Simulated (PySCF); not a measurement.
Calculation: B3LYP-D3(BJ)/def2-TZVP // PBE-D3(BJ)/def2-SVP (PySCF). All species are isolated molecules in the gas phase. B3LYP has the VWN-RPA correlation part, as in Gaussian. 

Reference species: [Ta(F)(CH3)4] (neutral, multiplicity 1).

HOMO–LUMO gap: 5.03 eV
coordination number: 5
charge on the central atom (Mulliken): 1.25 e

After one change: the HOMO–LUMO gap increases by 3.85 eV; the coordination number hardly moves; the charge on the central atom (Mulliken) rises by 0.56 e.

Task: What was changed between the two runs? The new species is one of these.
A) [Ta(CH3)5]
B) [Ta(F)5]
C) [Ta(F)4(CH3)]
D) [Ta(F)2(CH3)3]

Result: B, [Ta(F)5]
